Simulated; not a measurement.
Ag(pzH)Me (C4H7AgN2), relaxed as a singlet with RKS PBE-D4/def2-SVP, starting from the GFN2-xTB geometry. Force threshold 0.02 eV/Å.

In the def2 sets Ag takes a core potential; there is no spin–orbit coupling.

Start:

```xyz
14

Ag   -0.787    0.240   -1.437
N     0.309   -0.133    0.538
C     0.784   -1.285    0.972
C     1.386   -1.124    2.225
C     1.237    0.211    2.518
N     0.588    0.765    1.479
H     0.683   -2.176    0.385
H     1.856   -1.877    2.822
H     1.542    0.785    3.369
H     0.314    1.728    1.359
C    -1.822    0.658   -3.278
H    -1.307    1.383   -3.917
H    -2.830    1.061   -3.134
H    -1.953   -0.235   -3.899
```

(1) Estimate the energy that the relaxation releases and the steps that it takes.

(2) Does the start keep its bonding and symmetry?

(3) Predict the relaxed structure.

Answers

(1) 0.21 eV, in 8 steps; 18 s on 4 threads of Intel Xeon on a shared host. No frequencies were taken in this run, so the end may be a saddle point.

(2) By distances, no bond broke or formed. The bond that changes most is Ag1–N2, from 2.29 to 2.17 Å (atoms count from 1). Point group Cs at the start, Cs at the end, both within 0.05 Å.

(3) 
```xyz
14

Ag   -0.773    0.229   -1.414
N     0.272   -0.213    0.438
C     0.782   -1.349    0.943
C     1.374   -1.114    2.205
C     1.190    0.248    2.437
N     0.529    0.737    1.355
H     0.698   -2.281    0.373
H     1.869   -1.836    2.861
H     1.474    0.893    3.275
H     0.223    1.695    1.173
C    -1.768    0.686   -3.162
H    -1.202    1.433   -3.756
H    -2.775    1.100   -2.948
H    -1.893   -0.228   -3.780
```
Bond lengths: 2 × C–N 1.34 to 1.36 Å; 2 × C–C 1.39 to 1.41 Å; 1 × Ag–N 2.17 Å; 1 × Ag–C 2.06 Å; 1 × N–N 1.35 Å; 6 × C–H 1.09 to 1.11 Å; 1 × H–N 1.02 Å.
